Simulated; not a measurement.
Charge is removed step by step from the 6p down level of Ra3+, starting from [Hg] 6p(up 3, down 2). Code: a radial shooting solver on a logarithmic mesh with Libxc functionals. Model: scalar-relativistic Kohn-Sham, BLYP, spin-polarised, spherical densities, finite nucleus; Fermi nuclear charge, rms radius 5.7211 fm. At the starting occupation the eigenvalue is -38.480 eV. Estimate the energy to remove one whole electron from this level, the eigenvalue at the end, and how far E(n) bends from a straight line.

Answer. Delta-SCF 43.645 eV; final eigenvalue -48.925 eV; the deviation from the straight line is -1.305 eV at 0.5 electron removed, the largest on the grid computed. Slater's transition state (half an electron removed) gives 43.654 eV. Integrating minus the eigenvalue over the occupation (Janak's theorem) gives 43.670 eV. In this scalar-relativistic scheme the density is built from large components alone, so the theorem holds only approximately. The mean slope of the eigenvalue, de/dn, is 10.4 eV per electron. Ionisation energy of Ra3+ in the NIST Atomic Spectra Database: 41 eV (theoretical).

Beside tabulated values, note that scalar-relativistic runs lack spin-orbit coupling.

Time and hardware: 5 timed runs behind this took 0.29 to 0.3 s of wall time each (median 0.29 s), on one thread (processor not recorded).
